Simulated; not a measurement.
In(Cl)2(NHMe) (CH4Cl2InN), SMILES C[NH][In]([Cl])[Cl].

Coordinates come from a r2SCAN-D4/def2-SVP optimisation. The structure was generated by enumeration; whether it is a known compound was not checked. The def2 effective core potentials stand for the cores of In; spin–orbit coupling is left out. One conformer was computed; it need not be the lowest.

Two levels are set side by side: PBE/def2-SVPD and PBE0/def2-SVPD. Energy differences of separate SCF runs at the same geometry; the states with an electron removed or added have multiplicity 2 and 2. Differences are taken from unrounded values.

| quantity | PBE0 |
|---|---|
| vertical ionisation energy (eV) | 9.16 |
| vertical electron affinity (eV) | 0.81 |
| vertical singlet–triplet gap (eV) | 3.35 |

Task: What does PBE give, and how far is it from PBE0? (The exact figures need the calculation; the answer reports its results.)

Result: 
```json
[
 {"quantity": "vertical ionisation energy (eV)", "PBE": "9.03", "PBE minus PBE0": "-0.13"},
 {"quantity": "vertical electron affinity (eV)", "PBE": "0.90", "PBE minus PBE0": "0.09"},
 {"quantity": "vertical singlet–triplet gap (eV)", "PBE": "3.19", "PBE minus PBE0": "-0.15"}
]
```
